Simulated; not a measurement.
Reactions of C$_{2}$H$_{7}$GaGe (`[GeH3][CH]1[CH2][GaH]1`).

Gas-phase electronic energies from the program, PBE0-D4/def2-TZVP geometries. CCSD(T)/CBS adds triple-zeta CCSD(T) − MP2 to the extrapolated MP2 energy (def2 sets, frozen cores). This one scheme is used for every species, atoms too. Functionals use def2-TZVPP. Open shells (•) are unrestricted, without spin–orbit coupling. Spin–orbit coupling would lower the free atoms: a little for C; clearly for Ga, Ge. Bonds to Br, Ga, Ge, Se are less sure, by a few kJ/mol each and by 10 to 20 or more in all where they break to atoms, as the def2 sets lack core-valence functions. Scalar relativity is left out up to krypton. Each species was taken in one conformer, which may not be the lowest.

| reaction | r2SCAN-D4 (kJ/mol) |
| --- | --- |
| `[GeH3][CH]1[CH2][GaH]1` → 2 C• + Ga• + Ge• + 7 H• | 3457 |
| `[GeH3][CH]1[CH2][GaH]1` → `[CH2]1[CH2][GaH]1` + `[GeH2]` | 226 |
| `[GeH3][CH]1[CH2][GaH]1` + `ClCBr` → `Cl[CH]([GeH3])Br` + `[CH2]1[CH2][GaH]1` | 64 |
| `[GeH3][CH]1[CH2][GaH]1` + CH₄ → `C[CH]1[CH2][GaH]1` + GeH₄ | 94 |
| `[GeH3][CH]1[CH2][GaH]1` → `C=[CH][GaH][GeH3]` | -74 |
| `[GeH3][CH]1[CH2][GaH]1` + `F[SiH](F)S` → `F[SiH](F)[S][GeH3]` + `[CH2]1[CH2][GaH]1` | -12 |
| `[GeH3][CH]1[CH2][GaH]1` + `[SiH3][SeH]` → `[SiH3][Se][GeH3]` + `[CH2]1[CH2][GaH]1` | -20 |
| `[GeH3][CH]1[CH2][GaH]1` + `[SH][GeH3]` → `[GeH3][S][GeH3]` + `[CH2]1[CH2][GaH]1` | -8 |
| `[GeH3][CH]1[CH2][GaH]1` + `[GeH3][GeH2][GeH2][GeH2][GeH3]` → `[GeH3][GeH2][GeH2][GeH2][GeH2][GeH3]` + `[CH2]1[CH2][GaH]1` | 2 |
| `[GeH3][CH]1[CH2][GaH]1` + H₂ → `[CH2]1[CH2][GaH]1` + GeH₄ | 24 |

Question: Give the CCSD(T)/CBS values in the same order. (An estimate is asked.)

Answer: Computed: 3455, 218, 63, 96, -78, -6, -15, -3, 6, 29 kJ/mol.

Largest T1 diagnostic: 0.016, for `[GeH3][CH]1[CH2][GaH]1`.

Wall times of runs on species here (2 to 20 atoms): PBE0-D4/def2-TZVPP single point (18 runs), 0.05 to 5 s each on 2 to 11 threads, plus one NVIDIA H100 GPU for 2 of the runs; PBE0-D4/def2-TZVP vibrational analysis (14 runs), 0.15 s to 3.8 min each on 2 to 4 threads. They ran on various AMD EPYC, Arm Neoverse and Intel Xeon processors (where recorded). Some hosts and some GPUs were shared with other jobs. The program was a development build.
